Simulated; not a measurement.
Bh I, configuration [Rn] 5f14 6d6 7s1 (not the ground configuration). Calculated with a radial shooting solver on a logarithmic mesh with Libxc functionals: scalar-relativistic Kohn-Sham, PBE, spin-unpolarised, spherical densities, point nucleus.

Unscreened Slater integrals over Kohn-Sham orbitals (hartree).

| integral | value |
|---|---|
| F0(6d,6d) | 0.40119 |
| F2(6d,6d) | 0.20338 |
| F4(6d,6d) | 0.13250 |
| F0(6d,7s) | 0.34169 |
| G2(6d,7s) | 0.13365 |
| F0(6d,5f) | 0.52121 |
| F2(6d,5f) | 0.13957 |
| F4(6d,5f) | 0.067332 |
| G1(6d,5f) | 0.052793 |
| G3(6d,5f) | 0.044183 |
| G5(6d,5f) | 0.034671 |
| F0(6d,6p) | 0.48744 |
| F2(6d,6p) | 0.21908 |
| G1(6d,6p) | 0.23407 |
| G3(6d,6p) | 0.14572 |
| F0(7s,7s) | 0.30977 |
| F0(7s,5f) | 0.39875 |
| G3(7s,5f) | 0.015770 |
| F0(7s,6p) | 0.38273 |
| G1(7s,6p) | 0.040415 |
| F0(5f,5f) | 1.0896 |
| F2(5f,5f) | 0.55007 |
| F4(5f,5f) | 0.36402 |
| F6(5f,5f) | 0.26936 |
| F0(5f,6p) | 0.78806 |
| F2(5f,6p) | 0.32288 |
| G2(5f,6p) | 0.17234 |
| G4(5f,6p) | 0.13332 |
| F0(6p,6p) | 0.67426 |
| F2(6p,6p) | 0.36855 |

Derived for the open shells (J is the average intra-shell exchange parameter used in DFT+U). 6d: Racah B = F2/49 - 5 F4/441 = 0.002648 hartree, C = 35 F4/441 = 0.01052 hartree, C/B = 3.97, F4/F2 = 0.652, J = (F2 + F4)/14 = 0.02399 hartree.

Cost: the run behind this needed 0.29 s (wall time) on one thread (processor not recorded).
